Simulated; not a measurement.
Spin polarisation of the 7s1 shell in the lawrencium ion Lr2+. Start: [Rn] 5f14 7s(up 0.5, down 0.5); electrons of 7s are moved from spin down to spin up, other shells keep equal spins. Calculated with a radial shooting solver on a logarithmic mesh with Libxc functionals: scalar-relativistic Kohn-Sham, r2SCAN, spin-polarised, spherical densities, finite nucleus; meta-GGA in the generalised Kohn-Sham scheme; Fermi nuclear charge, rms radius of each element as measured or else 0.836 A^(1/3) + 0.57 fm.

moment (Bohr magnetons)  E - E(0) (eV)  e(7s up) (eV)  e(7s down) (eV)  5f down minus up (eV)  6p down minus up (eV)
0                                0.000        -17.937          -17.937                 0.000                 0.000
0.25                            -0.031        -18.176          -17.676                  0.017                  0.023
0.5                             -0.125        -18.387          -17.398                  0.034                  0.046
0.75                            -0.278        -18.571          -17.106                  0.052                  0.068
1                               -0.492        -18.721          -16.740                  0.071                  0.091

At moment 1 the spin-polarisation energy is -0.492 eV and the 7s exchange splitting 1.982 eV, that is 1.982 eV per Bohr magneton; E = -I m^2/4 would give I = 1.968 eV.

Run times: 5 timed runs behind this needed 0.41 to 0.46 s of wall time each (median 0.44 s), on one thread (processor not recorded).
